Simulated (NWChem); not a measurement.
# InH₅O; SMILES of its parts O.[InH3]

```xyz
7

In    -0.0430    -0.3870     0.0192
H      1.5882    -0.3836    -0.6349
H     -0.2270    -0.4132     1.7668
H     -1.4007    -0.7528    -1.0115
O     -0.1332     2.0581    -0.0191
H      0.7513     2.3505    -0.3138
H     -0.1791     2.3356     0.9166
```
Atoms are numbered in this order, from 1.

Results from NWChem. Structure relaxed at the PBE-D3(BJ)/def2-SVP level. def2 effective core potentials on In; no spin-orbit coupling. Static field.

Problem. Among these, which level gives the lowest value of “anisotropy (bohr³)”?
(A) Hartree-Fock/def2-SVPD
(B) B3LYP/def2-SVPD
(C) PBE/def2-SVPD
(D) LDA (Slater exchange, VWN5)/def2-SVPD

Solution. A, Hartree-Fock/def2-SVPD. Values: Hartree-Fock/def2-SVPD 7.2; PBE/def2-SVPD 7.7; B3LYP/def2-SVPD 8.3; LDA (Slater exchange, VWN5)/def2-SVPD 8.5
